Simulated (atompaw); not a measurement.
**Pseudopotential generation for americium: PAW (atompaw), PBEsol, scalar-relativistic.**

atompaw 4.2.0.5 was run on this input:

```
Am 95
GGA-PBESOL scalarrelativistic loggrid 2001 logderivrange -10 5 376
7 7 6 5 0 0
7 1 0
6 2 0
5 3 7
0 0 0
c
c
c
c
c
v
v
c
c
c
c
v
v
c
c
v
v
c
v
3
2.55 1.90 2.40 2.45
n
n
n
y
0.2
n
custom rrkj gramschmidtortho sinc
4 -0.5 troulliermartins
2.40
2.55
2.10
2.55
1.10
2.55
1.90
1.90
PWSCFOUT
UPFDX 0.0125d0 UPFXMIN -7.d0 UPFZMESH 95.d0
END
```

Command:

```bash
atompaw < Am.input > Am.log
```

Output (summary file):

```
Completed calculations for Am (AE)

 Exchange-correlation type: GGA, Perdew-Burke-Ernzerhof modified (PBEsol)

 Radial integration grid is logarithmic
 r0 =   7.3182042E-05 h =   6.9522940E-03   n =      2001 rmax =   8.0000000E+01

 Scalar relativistic calculation

 AEatom converged in  39 iterations
   nz     =  95.00
   delta  =       6.773027559317E-15

 All Electron Orbital energies:
  n  l      occupancy      energy
  1  0      2.0000000E+00 -9.2330010E+03
  2  0      2.0000000E+00 -1.7477180E+03
  3  0      2.0000000E+00 -4.4573723E+02
  4  0      2.0000000E+00 -1.1561463E+02
  5  0      2.0000000E+00 -2.5957714E+01
  6  0      2.0000000E+00 -3.7406924E+00
  7  0      2.0000000E+00 -2.8727862E-01
  2  1      6.0000000E+00 -1.4336143E+03
  3  1      6.0000000E+00 -3.5929861E+02
  4  1      6.0000000E+00 -8.7440293E+01
  5  1      6.0000000E+00 -1.7102110E+01
  6  1      6.0000000E+00 -1.6829301E+00
  7  1      0.0000000E+00 -6.6702333E-02
  3  2      1.0000000E+01 -2.8837545E+02
  4  2      1.0000000E+01 -6.0495582E+01
  5  2      1.0000000E+01 -8.1670310E+00
  6  2      0.0000000E+00 -8.8159948E-02
  4  3      1.4000000E+01 -3.2393344E+01
  5  3      7.0000000E+00 -1.8781620E-01

 Total energy
   Total                    :   -60766.32647352281492

 ---
 Completed calculations for Am (SC)

 Exchange-correlation type: GGA, Perdew-Burke-Ernzerhof modified (PBEsol)

 Radial integration grid is logarithmic
 r0 =   7.3182042E-05 h =   6.9522940E-03   n =      2001 rmax =   8.0000000E+01

 Scalar relativistic calculation

 SCatom converged in   4 iterations
   nz     =  95.00
   delta  =       8.028403303495E-16

 Valence Electron Orbital energies:
  n  l      occupancy      energy
   6  0      2.0000000E+00 -3.7406924E+00
   7  0      2.0000000E+00 -2.8727863E-01
   6  1      6.0000000E+00 -1.6829301E+00
   7  1      0.0000000E+00 -6.6702333E-02
   5  2      1.0000000E+01 -8.1670310E+00
   6  2      0.0000000E+00 -8.8159948E-02
   5  3      7.0000000E+00 -1.8781620E-01

 Total energy
   Total                    :   -60766.32647348203318
   Valence                  :    -1508.17299067239856

 PAW parameters:
       lmax =            3
         rc =    2.5615522964397850
        irc =         1506
   rc_shape =    1.9128751106996951
    rc_vloc =    2.4061812557896549
    rc_core =    2.4568952502980794
   Vloc: Norm-conserving Troullier-Martins with l= 4;e=  -5.0000E-01
   Projector type: RRKJ pseudization + Gram-Schmidt ortho.
   Sinc^2 compensation charge shape zeroed at   1.9129E+00

 Number of basis functions     8
 No.   n  nodes  l      Energy         Cp coeff         Occ
  1    6    5    0   -0.3740692E+01  0.1000000E+01  0.2000000E+01
  2    7    6    0   -0.2872786E+00 -0.4899304E-01  0.2000000E+01
  3    6    4    1   -0.1682930E+01  0.1000000E+01  0.6000000E+01
  4    7    5    1   -0.6670233E-01 -0.5376724E-01  0.0000000E+00
  5    5    2    2   -0.8167031E+01  0.1000000E+01  0.1000000E+02
  6    6    3    2   -0.8815995E-01  0.8153530E+00  0.0000000E+00
  7    5    1    3   -0.1878162E+00  0.1000000E+01  0.7000000E+01
  8  999    2    3    0.2000000E+00  0.3703089E-02  0.0000000E+00

 Eigenvalues of overlap operator (in the basis of projectors):
    1        9.08570520E-02
    2        2.75629318E-01
    3        5.73496812E-01
    4        6.34425255E-01
    5        1.19278225E+00
    6        4.16060829E+00
    7        1.07005399E+01
    8        3.91965178E+01

 Orbital leakage outside PAW augmentation regions
   orb  is_core?  %out_of_sphere
   1 0    T           0.00
   2 0    T           0.00
   3 0    T           0.00
   4 0    T           0.00
   5 0    T           0.00
   6 0    F           1.47
   7 0    F          88.27
   2 1    T           0.00
   3 1    T           0.00
   4 1    T           0.00
   5 1    T           0.00
   6 1    F           9.46
   7 1    F          97.46
   3 2    T           0.00
   4 2    T           0.00
   5 2    F           0.01
   6 2    F          69.74
   4 3    T           0.00
   5 3    F           6.50

 Summary of PAW energies
   Total valence energy     :  -1508.16684358855150
   Smooth energy            :    200.61398733619896
   One center               :  -1708.78083092475049
   Smooth kinetic           :    217.49152872581939
   Vloc energy              :     -3.18938576008041
   Smooth exch-corr         :    -42.55156840136740
   One-center xc            :   -944.03097381908162
```

The run took about 15 s on one core of a shared server CPU.
